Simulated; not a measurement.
Reactions of FH2IOSi (`O[SiH](F)I`).

Gas-phase electronic energies from the program, PBE0-D4/def2-TZVP geometries. CBS: MP2 limit from def2 TZ/QZ plus the TZ coupled-cluster correction, frozen cores. This one scheme is used for every species, atoms too. DFT in def2-TZVPP. Open shells (•) are unrestricted, without spin–orbit coupling. Spin–orbit coupling would lower the free atoms: a little for F, O, Si; strongly for I. def2 core potentials past Kr. Bonds to I, Zr are less sure, by a few kJ/mol each and by 10 to 20 or more in all where they break to atoms, as the def2 sets lack core-valence functions. Each species was taken in one conformer, which may not be the lowest.

```csv
reaction,B2PLYP (eV),HF/CBS(def2) (eV)
`O[SiH](F)I` → `OI` + `F[SiH]`,5.63,5.83
`O[SiH](F)I` → HI + `O[Si]F`,2.21,2.32
`O[SiH](F)I` → I• + `O[SiH]F`•,3.62,2.66
`O[SiH](F)I` + `[SH][Zr]([SH])([SH])[SH]` → `F[SiH](S)I` + `[OH][Zr]([SH])([SH])[SH]`,0.14,0.11
`O[SiH](F)I` + `CBCC` → `CB[SiH](O)I` + `CCF`,2.46,2.57
`O[SiH](F)I` + `BC` → `C[SiH](O)F` + `BI`,0.09,0.16
`O[SiH](F)I` + H₂ → `F[SiH2]I` + H₂O,0.99,0.91
`O[SiH](F)I` → `[OH]`• + `F[SiH]I`•,5.70,4.42
`O[SiH](F)I` + `CCBNC` → `CC[SiH](F)I` + `CNBO`,-0.08,-0.06
`O[SiH](F)I` → F• + 2 H• + I• + O• + Si•,21.89,16.03
```

**Question.** Give the CCSD(T)/CBS values in the same order. (Best estimate.)

**Answer.** The program gave: 5.74, 2.36, 3.92, 0.13, 2.47, 0.08, 0.98, 5.92, -0.07, 22.47 eV.

Largest T1 diagnostic: 0.019, for `[SH][Zr]([SH])([SH])[SH]`.

Wall times of runs on species here (2 to 15 atoms): PBE0-D4/def2-TZVPP single point (23 runs), 0.05 to 9 s each on 2 to 4 threads, plus one NVIDIA H100 GPU for one of the runs; PBE0-D4/def2-TZVP vibrational analysis (20 runs), 0.15 s to 2.7 min each on 2 to 4 threads, plus one NVIDIA H100 GPU for one of the runs. They ran on various AMD EPYC and Arm Neoverse processors (where recorded). Some hosts and some GPUs were shared, so the times are rough. The program was a development build.
